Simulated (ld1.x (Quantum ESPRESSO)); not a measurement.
## Reading a pseudo-wave (curium)

Columns: radius, all-electron u(r) and pseudo u(r) of the 6d shell (level -1.96 eV) of curium in the configuration [Xe] 4f14 5d10 6s2 5f7 6p6 6d1 7s2 7p0; revPBE, scalar-relativistic, TM semilocal scheme, ld1.x (Quantum ESPRESSO) 7.5.

```json
{"r (bohr)": "0.200", "all-electron": "-0.1227", "pseudo": "-0.0021"}
{"r (bohr)": "0.400", "all-electron": "0.0249", "pseudo": "-0.0164"}
{"r (bohr)": "0.600", "all-electron": "0.2509", "pseudo": "-0.0519"}
{"r (bohr)": "0.800", "all-electron": "0.1776", "pseudo": "-0.1121"}
{"r (bohr)": "1.000", "all-electron": "-0.0228", "pseudo": "-0.1941"}
{"r (bohr)": "1.200", "all-electron": "-0.2222", "pseudo": "-0.2892"}
{"r (bohr)": "1.400", "all-electron": "-0.3772", "pseudo": "-0.3854"}
{"r (bohr)": "1.600", "all-electron": "-0.4828", "pseudo": "-0.4709"}
{"r (bohr)": "1.800", "all-electron": "-0.5470", "pseudo": "-0.5367"}
{"r (bohr)": "2.000", "all-electron": "-0.5802", "pseudo": "-0.5789"}
{"r (bohr)": "2.200", "all-electron": "-0.5915", "pseudo": "-0.5982"}
{"r (bohr)": "2.400", "all-electron": "-0.5881", "pseudo": "-0.5985"}
{"r (bohr)": "2.600", "all-electron": "-0.5753", "pseudo": "-0.5855"}
{"r (bohr)": "2.800", "all-electron": "-0.5568", "pseudo": "-0.5644"}
{"r (bohr)": "3.000", "all-electron": "-0.5349", "pseudo": "-0.5394"}
{"r (bohr)": "3.200", "all-electron": "-0.5111", "pseudo": "-0.5131"}
{"r (bohr)": "3.400", "all-electron": "-0.4863", "pseudo": "-0.4869"}
{"r (bohr)": "3.600", "all-electron": "-0.4610", "pseudo": "-0.4611"}
{"r (bohr)": "3.800", "all-electron": "-0.4356", "pseudo": "-0.4356"}
{"r (bohr)": "4.000", "all-electron": "-0.4105", "pseudo": "-0.4105"}
{"r (bohr)": "4.200", "all-electron": "-0.3857", "pseudo": "-0.3857"}
{"r (bohr)": "4.400", "all-electron": "-0.3616", "pseudo": "-0.3616"}
{"r (bohr)": "4.600", "all-electron": "-0.3382", "pseudo": "-0.3382"}
{"r (bohr)": "4.800", "all-electron": "-0.3157", "pseudo": "-0.3157"}
{"r (bohr)": "5.000", "all-electron": "-0.2943", "pseudo": "-0.2943"}
{"r (bohr)": "5.200", "all-electron": "-0.2740", "pseudo": "-0.2740"}
```

(1) How many radial nodes do the two functions have?

(2) At about which radius was the pseudo-wave matched?

(3) Is the pseudo-wave norm-conserving?

Answers

(1) The all-electron 6d function has n − l − 1 = 3 (the table is too coarse to show those close to the nucleus); the pseudo-wave has 0, since the states of the same l below it are removed with the core.

(2) 4.00 bohr. The columns agree to 0.0005 from 3.60 bohr on; several derivatives are matched, so the curves merge somewhat inside the radius.

(3) Yes: the TM semilocal scheme keeps the norm inside the radius equal to the all-electron one, which fixes the energy derivative of the logarithmic derivative at the level.

Timing: the run behind this took 3.3 s of wall time on one thread (processor not recorded).
